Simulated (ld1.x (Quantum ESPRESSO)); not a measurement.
**Transferability test, PAW potential for F (Z = 9)**

ld1.x (Quantum ESPRESSO) 7.5 input, shortened:

```
&input
   title='F', zed=9., rel=1, dft='PW91', iswitch=3,
   config='[He] 2s1 2p6 3d-2'
 /
 &inputp
   pseudotype=3, lpaw=.true., tm=.true., lloc=-2, rcloc=0.70,
   nlcc=.false.,
   which_augfun='BESSEL', rmatch_augfun=0.55
 /
6
2S  1  0   1.00   0.00  0.50  0.70  0.0
2S  1  0   0.00  -0.55  0.50  0.70  0.0
2P  2  1   6.00   0.00  1.10  1.35  0.0
2P  2  1   0.00   0.75  1.10  1.35  0.0
3D  3  2  -2.00  -0.15  1.25  1.55  0.0
3D  3  2  -2.00   1.20  1.25  1.55  0.0
 &test
   configts(1)='2s1 2p6'
 /
```

Energies are relative to the spin-unpolarised reference configuration 2s1 2p6; without spin polarisation the order of configurations can differ from experiment.

Its overlap operator is not positive definite in a basis up to 400 Ry (lowest eigenvalue d -1.02), so the file is unfit for use: the generalised eigenproblem breaks down once the basis is large enough, and its test numbers describe a broken file.

| valence configuration | charge | ΔE all-electron (eV) | error AE − PS (meV) |
| --- | --- | --- | --- |
| 2s2 2p5 | 0 | -18.769 | +2.6 |
| 2s2 2p4 | +1 | 0.724 | +5.2 |
| 2s2 2p3 | +2 | 39.236 | +11 |
| 2s1 2p5 | +1 | 19.776 | -0.3 |
| 2s2 2p4.5 | +0.5 | -11.178 | +3.3 |
| 2s2 2p1 | +4 | 185.996 | +1.0 |
| 2s2 2p2 | +3 | 100.023 | +14 |

Levels in the configuration 2s1 2p5:

| level | all-electron (eV) | pseudo (eV) |
| --- | --- | --- |
| 2s | -47.617 | -47.620 |
| 2p | -28.540 | -28.539 |

The ghost test of this file was not conclusive.

The calculation behind this took 1.4 s (wall time) on one thread (processor not recorded).
